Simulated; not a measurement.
## Nudged elastic band run: Cl3H2In

Input:

```yaml
crystal:
  periodic: [false, false, false]
  atoms:
    - { symbol: In, position_ang: [0.003345, 0.276257, 0.151623] }
    - { symbol: Cl, position_ang: [-0.00364, 0.871819, 2.402897] }
    - { symbol: Cl, position_ang: [2.016303, 0.087592, -0.999534] }
    - { symbol: Cl, position_ang: [-2.006437, 0.003395, -0.988365] }
    - { symbol: H, position_ang: [0.086059, -2.547477, 0.700257] }
    - { symbol: H, position_ang: [0.06317, -2.293786, 1.404223] }
basis:
  gaussian: { orbitals: def2-SVP }
hamiltonian:
  xc: hf
neb:
  order_check: false
  images: 9
  f_tol: 0.05
  max_iterations: 46
  final_atoms:
    - { symbol: In, position_ang: [0.02872212, -0.75372065, -0.53324981] }
    - { symbol: Cl, position_ang: [0.01786809, -0.05179089, 2.48752526] }
    - { symbol: Cl, position_ang: [1.96477963, 0.47790866, -1.05884689] }
    - { symbol: Cl, position_ang: [-1.96709141, 0.38201101, -1.05125478] }
    - { symbol: H, position_ang: [0.06992771, -2.41609067, -0.12414481] }
    - { symbol: H, position_ang: [0.04459386, -1.24051747, 2.95107202] }
  initial_path:
    images:
      - { positions_ang: [[0.003345, 0.276257, 0.151623], [-0.00364, 0.871819, 2.402897], [2.016303, 0.087592, -0.999534], [-2.006437, 0.003395, -0.988365], [0.086059, -2.547477, 0.700257], [0.06317, -2.293786, 1.404223]] }
      - { positions_ang: [[0.00219686, 0.21832286, 0.11781873], [-0.00349412, 0.71111895, 2.47659843], [2.03520468, 0.0619888, -1.04697529], [-2.0281801, -0.00886053, -1.03809381], [0.08726391, -2.42909692, 0.6987094], [0.06580877, -2.15567317, 1.46304353]] }
      - { positions_ang: [[0.00104872, 0.16038873, 0.08401445], [-0.00334824, 0.55041891, 2.55029987], [2.05410637, 0.03638561, -1.09441658], [-2.0499232, -0.02111606, -1.08782261], [0.08846882, -2.31071684, 0.69716181], [0.06844753, -2.01756034, 1.52186406]] }
      - { positions_ang: [[-9.942e-05, 0.10245459, 0.05021018], [-0.00320236, 0.38971886, 2.6240013], [2.07300805, 0.01078241, -1.14185787], [-2.07166631, -0.0333716, -1.13755142], [0.08967373, -2.19233676, 0.69561421], [0.0710863, -1.87944751, 1.58068459]] }
      - { positions_ang: [[-0.00124756, 0.04452045, 0.01640591], [-0.00305648, 0.22901881, 2.69770273], [2.09190973, -0.01482079, -1.18929916], [-2.09340941, -0.04562713, -1.18728022], [0.09087865, -2.07395668, 0.69406661], [0.07372507, -1.74133467, 1.63950512]] }
      - { positions_ang: [[-0.0023957, -0.01341368, -0.01739836], [-0.0029106, 0.06831877, 2.77140417], [2.11081142, -0.04042398, -1.23674045], [-2.11515251, -0.05788266, -1.23700903], [0.09208356, -1.9555766, 0.69251902], [0.07636383, -1.60322184, 1.69832565]] }
      - { positions_ang: [[0.00382787, -0.16147508, -0.12056865], [0.00124514, 0.04429684, 2.71462838], [2.08160506, 0.06324254, -1.20116174], [-2.08554029, 0.03009607, -1.19985818], [0.08765239, -2.04767941, 0.52918625], [0.07000984, -1.53068097, 1.94887493]] }
      - { positions_ang: [[0.01005143, -0.30953647, -0.22373894], [0.00540088, 0.02027491, 2.6578526], [2.0523987, 0.16690907, -1.16558302], [-2.05592807, 0.11807481, -1.16270733], [0.08322122, -2.13978222, 0.36585349], [0.06365584, -1.45814009, 2.1994242]] }
      - { positions_ang: [[0.01627499, -0.45759786, -0.32690923], [0.00955662, -0.00374703, 2.60107682], [2.02319235, 0.2705756, -1.13000431], [-2.02631585, 0.20605354, -1.12555648], [0.07879005, -2.23188504, 0.20252072], [0.05730185, -1.38559922, 2.44997347]] }
      - { positions_ang: [[0.02249856, -0.60565925, -0.43007952], [0.01371235, -0.02776896, 2.54430104], [1.99398599, 0.37424213, -1.0944256], [-1.99670363, 0.29403227, -1.08840563], [0.07435888, -2.32398785, 0.03918796], [0.05094785, -1.31305834, 2.70052275]] }
      - { positions_ang: [[0.02872212, -0.75372065, -0.53324981], [0.01786809, -0.05179089, 2.48752526], [1.96477963, 0.47790866, -1.05884689], [-1.96709141, 0.38201101, -1.05125478], [0.06992771, -2.41609067, -0.12414481], [0.04459386, -1.24051747, 2.95107202]] }
```

Run as:

```bash
$ dft run input.yaml --threads 1 --pin off --max-ram 2048MiB --backend cpu --events-out ev --progress --plain --runs-dir out
```

Output, in part (warnings, iteration lines, the closing report on the highest movable image, with atoms numbered from 0):

```
NEB end point (image 0): max|allowed force component| = 2.537e-2 eV/Å (the criterion of neb.relax_end_points is 1.000e-2)
NEB end point (image 10): max|allowed force component| = 2.871e-2 eV/Å (the criterion of neb.relax_end_points is 1.000e-2)
NEB iter   1: max|band force component| = 3.952e0 eV/Å  barrier→ = 2.9677 eV  barrier← = 2.3817 eV  Δτ_max = 0.2000 Å  (326 SCF iters)
NEB iter   2: max|band force component| = 6.004e0 eV/Å  barrier→ = 1.8827 eV  barrier← = 1.2967 eV  Δτ_max = 0.1030 Å  (262 SCF iters)
NEB iter   3: max|band force component| = 1.609e0 eV/Å  barrier→ = 1.5957 eV  barrier← = 1.0096 eV  Δτ_max = 0.2000 Å  (227 SCF iters)
NEB iter   4: max|band force component| = 3.293e0 eV/Å  barrier→ = 1.8527 eV  barrier← = 1.2666 eV  Δτ_max = 0.1000 Å  (248 SCF iters)
NEB iter   5: max|band force component| = 8.695e-1 eV/Å  barrier→ = 1.8109 eV  barrier← = 1.2249 eV  Δτ_max = 0.1149 Å  (229 SCF iters)
NEB iter   6: max|band force component| = 5.512e-1 eV/Å  barrier→ = 1.8139 eV  barrier← = 1.2279 eV  CI = image 5  Δτ_max = 0.0470 Å  (237 SCF iters)
NEB iter   7: max|band force component| = 1.229e-1 eV/Å  barrier→ = 1.8427 eV  barrier← = 1.2566 eV  CI = image 5  Δτ_max = 0.0215 Å  (234 SCF iters)
NEB iter   8: max|band force component| = 9.196e-2 eV/Å  barrier→ = 1.8402 eV  barrier← = 1.2541 eV  CI = image 5  Δτ_max = 0.0094 Å  (233 SCF iters)
NEB iter   9: max|band force component| = 3.861e-2 eV/Å  barrier→ = 1.8398 eV  barrier← = 1.2537 eV  CI = image 5  Δτ_max = 0.0000 Å  (448 SCF iters)
Total energy: -42681.08207600 eV, -1568.5008360164 hartree
Atom 0 at     0.020437    -0.419634    -0.144983 Å, force    -0.003449     0.006928    -0.040547 eV/Å
Atom 1 at     0.026535    -0.012306     2.449087 Å, force    -0.000636    -0.011227     0.008012 eV/Å
Atom 2 at     2.056635     0.163561    -1.114441 Å, force    -0.021639    -0.005193     0.011342 eV/Å
Atom 3 at    -2.044683     0.089678    -1.095316 Å, force     0.025164    -0.004644     0.013083 eV/Å
Atom 4 at     0.053370    -2.033441     0.851018 Å, force     0.000019     0.009465     0.015830 eV/Å
Atom 5 at     0.046506    -1.390057     1.725736 Å, force     0.000541     0.004670    -0.007719 eV/Å
Dipole moment:     0.007305    -0.374718     0.114723 e Å
```

It converged. A vibrational analysis at the climbing image gives one clearly imaginary mode, 1702i cm⁻¹: a first-order saddle point. The orbitals stay closed-shell, which can raise the energy where a bond breaks towards radicals; this wasn't checked here.

Final band (atoms are numbered from 1 in the order of the input):

```csv
image,path coordinate (Å),energy (eV),In1–Cl2 (Å),H5–H6 (Å),In1–H5 (Å)
0,0.00,0.00,2.33,0.75,2.88
1,0.34,0.02,2.33,0.75,2.73
2,0.67,0.13,2.35,0.75,2.52
3,1.01,0.46,2.39,0.76,2.28
4,1.35,1.17,2.50,0.83,2.06
5,1.68,1.84,2.63,1.09,1.90
6,2.05,1.29,2.79,1.49,1.78
7,2.41,0.87,2.98,1.90,1.73
8,2.77,0.69,3.04,2.33,1.71
9,3.13,0.61,3.06,2.80,1.71
10,3.49,0.59,3.10,3.29,1.71
```

Time of the run: 4.7 min on 1 thread of Intel(R) Xeon(R) Platinum 8259CL CPU @ 2.50GHz (Skylake/Cascade Lake) (shared host), peak memory 0.22 GiB.
